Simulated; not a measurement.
Cost and result for the atomization energy of C4H14AsNSi (`CC[As]([SiH3])N(C)C`) (21 atoms, 20 bonds).

Cartesian coordinates in Å:
```
C -1.1186 2.1425 1.7805
C 0.0526 1.3665 1.2037
As -0.3246 0.7709 -0.6407
Si -1.9366 -0.8974 -0.0672
N 1.2036 -0.2539 -0.9306
C 1.4564 -0.5191 -2.3297
C 1.4387 -1.4182 -0.1127
H -1.3974 2.9845 1.1417
H -0.8737 2.5434 2.7672
H -2.0043 1.5119 1.8973
H 0.3021 0.5115 1.8348
H 0.9439 1.9937 1.1262
H -1.6480 -1.5715 1.2314
H -1.9889 -1.9297 -1.1387
H -3.2800 -0.2634 0.0301
H 2.5036 -0.8141 -2.4621
H 0.8317 -1.3283 -2.7435
H 1.2816 0.3812 -2.9218
H 0.7918 -2.2725 -0.3762
H 1.2885 -1.1907 0.9432
H 2.4776 -1.7472 -0.2330
```

Charge 0, multiplicity 1. Correlated methods include outer-core shells of As, which these sets cover unevenly. Scalar relativity is left out up to krypton. Geometry: relaxed with PBE0-D4/def2-TZVP. It is one conformer, not always the lowest. Program: an electronic-structure code. All runs use 4 threads of an AMD EPYC 7R13 on a shared host and a share of an NVIDIA H100 80 GB. Times are those of one run each, without the atoms' runs, and a repeat can differ threefold. Electronic energies, without spin–orbit coupling; frozen cores. CCSD(T)/CBS adds CCSD(T) − MP2 in def2-TZVPP to the MP2 limit, and its time is that of the two runs behind it. T1 = 0.011. With those shells the extrapolation isn't a true limit. B3LYP takes the VWN-RPA correlation (the form of Gaussian; ORCA's B3LYP/G). HSE06 is the plane-wave form, built on full-range PBE exchange.

CCSD(T)/CBS is a level of theory with its own doubt, some kJ/mol a heavy atom from the limit and from the frozen cores, so smaller differences don't rank the functionals.

```csv
level,functions,wall time,atomization (kJ/mol),difference from CCSD(T)/CBS,per bond
CAM-B3LYP-D4/def2-TZVPP,441,2.3 s,7484.8,43.5,2.2
CCSD(T)/def2-SVP,190,2.4 s,7039.6,-401.7,-20.1
BHLYP-D4/def2-TZVPP,441,2.4 s,7297.2,-144.1,-7.2
HSE06-D4/def2-TZVPP,441,2.8 s,7463.4,22.1,1.1
PBE-QIDH/def2-TZVPP,441,2.8 s,7389.3,-52.0,-2.6
B3LYP-D4/def2-TZVPP (with forces),441,3 s,7471.1,29.8,1.5
BLYP-D4/def2-TZVPP,441,3.2 s,7439.3,-2.0,-0.1
PBE0-D4/def2-TZVPP,441,3.8 s,7460.8,19.5,1.0
ωB97X-V/def2-TZVPP,441,3.9 s,7484.0,42.7,2.1
ωB97M-V/def2-TZVPP (with forces),441,4 s,7456.9,15.6,0.8
MP2/def2-QZVPP,864,11 s,7397.0,-44.3,-2.2
CCSD(T)/def2-TZVPP,441,28 s,7263.8,-177.5,-8.9
CCSD(T)/CBS(def2),–,39 s,7441.3,0.0,0.0
```

The D4 term adds +91.6 kJ/mol with B3LYP and +49.3 kJ/mol with PBE0; it sums over pairs of atoms, weighted by their polarisabilities, and B3LYP, whose exchange is more repulsive, gets the larger term. Leaving LDA and LC-ωPBE aside and taking each functional with its dispersion term where it has one, the values, not all of them listed here, spread over 259.7 kJ/mol, from BHLYP-D4 to PBE-D4. LDA lies +959.8 kJ/mol from PBE without D4, its usual overbinding. From PBE to PBE0 (25 % exact exchange), in def2-TZVPP and without D4, the atomization energy moves by −88.2 kJ/mol: exact exchange takes away binding that semilocal exchange gives to molecules.
